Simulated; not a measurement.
Pu LXV, configuration [Ar] 3d10 4s2.

Method: scalar-relativistic Kohn-Sham, PBEsol, spin-polarised, spherical densities, finite nucleus; Fermi nuclear charge, rms radius 5.8948 fm; computed with a radial shooting solver on a logarithmic mesh with Libxc functionals.

Energy parts (eV):
total: -705934.29
kinetic: 852770.32
electron-nucleus: -1657788.16
Hartree: 107926.46
exchange-correlation: -8842.91

Orbitals (lengths in bohr, moments of r in powers of bohr; <r^-3> diverges for s and p1/2; r(max) is where P^2 peaks; r(90%) holds 90 % of the orbital's charge):
| orbital | occ. | eigenvalue (eV) | r(max) | <1/r> | <r^-3> | r(90%) |
|---|---|---|---|---|---|---|
| 1s | 2 | -126215.7 | 0.007820 | 127.4 | - | 0.0245 |
| 2s | 2 | -27031.14 | 0.04669 | 30.12 | - | 0.0866 |
| 2p | 6 | -23012.69 | 0.04009 | 24.88 | 52330 | 0.0848 |
| 3s | 2 | -9646.492 | 0.1311 | 11.30 | - | 0.206 |
| 3p | 6 | -8521.131 | 0.1338 | 9.847 | 13440 | 0.215 |
| 3d | 10 | -7619.928 | 0.1089 | 9.113 | 1477 | 0.200 |
| 4s | 2 | -4794.206 | 0.2746 | 5.585 | - | 0.391 |

The highest occupied level is 4s at -4794.2 eV. Summed over all electrons, <r^2> = 0.5870 bohr^2, which gives a Langevin (diamagnetic) susceptibility term of -0.465 x 10^-6 cm^3/mol. For comparison, the ionisation energy in NIST's Atomic Spectra Database is 4807 eV (theoretical). In exact Kohn-Sham theory the highest level is minus the ionisation energy; the functional's error, spin-orbit coupling or QED terms that a run lacks, the filling of open shells and the uncertainty of a tabulated value can all part the two.

Beside tabulated values, note that scalar-relativistic runs lack spin-orbit coupling.

Timing: the run behind this needed 0.15 s on one thread (processor not recorded).
